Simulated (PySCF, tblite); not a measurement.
Isomers of C5H8F2Si2. Computed values, GFN2-xTB/tblite, gas phase, harmonic and unscaled. This tight-binding method is rough: wavenumbers can miss measured ones by several per cent, in bad cases by 10 to 20. Modes of hydrogen on silicon can be 10 to 20 % off. One conformer each.

Electronic energies: PBE0/pcSseg-1 single points on the GFN2-xTB geometries (PySCF, gas phase).

```csv
SMILES,"electronic energy, lowest = 0 (kJ/mol)"
C#C[C@@H]1[SiH2][SiH2][C@@H](F)[C@H]1F,167.3
C#C[C@@H]1C[SiH2][Si@@H](F)[C@H]1F,3.1
C#C[C@@H]1C[SiH2][C@H](F)[Si@@H]1F,0.0
C#C[Si@@H]1C[SiH2][C@@H](F)[C@H]1F,111.1
```

Q: How do GFN2-xTB zero-point energies change the relative energies?

A: 
```csv
SMILES,ZPE (kJ/mol),of it from modes above 1550 cm⁻¹,electronic (kJ/mol),"with ZPE, lowest = 0 (kJ/mol)",lowest mode (cm⁻¹),rings
C#C[C@@H]1C[SiH2][C@H](F)[Si@@H]1F,288.1,145.8,0.0,0.0,33,1
C#C[C@@H]1C[SiH2][Si@@H](F)[C@H]1F,290.0,144.8,3.1,5.0,51,1
C#C[Si@@H]1C[SiH2][C@@H](F)[C@H]1F,285.4,145.1,111.1,108.4,42,1
C#C[C@@H]1[SiH2][SiH2][C@@H](F)[C@H]1F,281.2,140.0,167.3,160.4,52,1
```

The zero-point energies span 8.8 kJ/mol, from `C#C[C@@H]1[SiH2][SiH2][C@@H](F)[C@H]1F` to `C#C[C@@H]1C[SiH2][Si@@H](F)[C@H]1F`. The order is unchanged.

Q: And how do the electronic energies of GFN2-xTB itself compare?

A: `C#C[C@@H]1C[SiH2][C@H](F)[Si@@H]1F` 20.1; `C#C[C@@H]1C[SiH2][Si@@H](F)[C@H]1F` 0.0; `C#C[Si@@H]1C[SiH2][C@@H](F)[C@H]1F` 195.1; `C#C[C@@H]1[SiH2][SiH2][C@@H](F)[C@H]1F` 162.0 kJ/mol, lowest = 0. Against the energies above, taken from the same isomer `C#C[C@@H]1C[SiH2][C@H](F)[Si@@H]1F`, the largest difference is 63.9 kJ/mol.

Q: What do entropy and thermal enthalpy add at 298.15 K and 1 bar (rigid rotor, harmonic oscillator, one conformer each)?

A: 
```
                                SMILES  point group  symmetry number  S (J/(mol K))  H − H(0) (kJ/mol)  ZPE + H − H(0) − TS (kJ/mol)
    C#C[C@@H]1C[SiH2][C@H](F)[Si@@H]1F           C1                1          439.9              32.45                         189.4
    C#C[C@@H]1C[SiH2][Si@@H](F)[C@H]1F           C1                1          432.7              31.97                         192.9
    C#C[Si@@H]1C[SiH2][C@@H](F)[C@H]1F           C1                1          440.6              32.69                         186.7
C#C[C@@H]1[SiH2][SiH2][C@@H](F)[C@H]1F           C1                1          429.5              32.00                         185.2
```

Wall times with 17 atoms in the input: PBE0/pcSseg-1 NMR shielding in PySCF (4 runs), 42 to 90 s each. They ran on one thread of Arm Neoverse N1 or Arm Neoverse V1. The hosts were shared with other jobs.
